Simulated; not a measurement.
Reactions of C4H9B, SMILES `C=C(C)BC`.

Program: an electronic-structure code. Geometries: PBE0-D4/def2-TZVP. ΔE: electronic, gas phase. CBS: MP2 limit from def2 TZ/QZ plus the TZ coupled-cluster correction, frozen cores. This one scheme is used for every species. Functionals use def2-TZVPP. def2 core potentials past Kr. For I, Zr outer-core shells are correlated without core-valence functions, which leaves a few kJ/mol of doubt a bond. Scalar relativity is left out up to krypton. One conformer a species, not always the lowest. Close contacts that the SMILES don't draw, and that count in the energies: O···B 1.68 Å in `BCO`.

```json
{"reaction": "`C=C(C)BC` + `[ZnH2]` → `C[BH][ZnH]` + `C=CC`", "PBE0-D4 (eV)": "0.54", "ωB97M-V (eV)": "0.56"}
{"reaction": "`C=C(C)BC` + SiH₄ → `C=C(C)[SiH3]` + `BC`", "PBE0-D4 (eV)": "0.33", "ωB97M-V (eV)": "0.32"}
{"reaction": "`C=C(C)BC` + `[CH3][Zr]([OH])([I])[I]` → `C[O][Zr]([CH3])([I])[I]` + `BC(=C)C`", "PBE0-D4 (eV)": "0.95", "ωB97M-V (eV)": "0.96"}
{"reaction": "`C=C(C)BC` + `CC(=O)Cl` → `CBC` + `C=C(C)C(=O)Cl`", "PBE0-D4 (eV)": "0.06", "ωB97M-V (eV)": "0.07"}
{"reaction": "`C=C(C)BC` + `BCO` → `BCOC` + `BC(=C)C`", "PBE0-D4 (eV)": "0.98", "ωB97M-V (eV)": "0.96"}
{"reaction": "`C=C(C)BC` + `C[SiH2]S[SiH2]F` → `CBS[SiH2]C` + `C=C(C)[SiH2]F`", "PBE0-D4 (eV)": "0.01", "ωB97M-V (eV)": "0.02"}
{"reaction": "`C=C(C)BC` + `BS` → `BSBC` + `C=CC`", "PBE0-D4 (eV)": "-0.49", "ωB97M-V (eV)": "-0.47"}
```

(1) Give the CCSD(T)/CBS values in the same order. (Estimate.)

Largest T1 diagnostic: 0.016, for `[ZnH2]`.

## Answers

(1) The program gave: 0.52, 0.31, 0.93, 0.08, 0.95, 0.00, -0.50 eV.

Wall-clock times of runs on species here (3 to 14 atoms): PBE0-D4/def2-TZVPP single point (20 runs), 0.45 to 13 s each on 2 to 4 threads, plus one NVIDIA H100 GPU for 2 of the runs; PBE0-D4/def2-TZVP vibrational analysis (17 runs), 8 s to 4.5 min each on 2 to 4 threads, plus one NVIDIA H100 GPU for one of the runs. They ran on various AMD EPYC, Arm Neoverse and Intel Xeon processors (where recorded). Some hosts and some GPUs were shared, and the program was a development build.
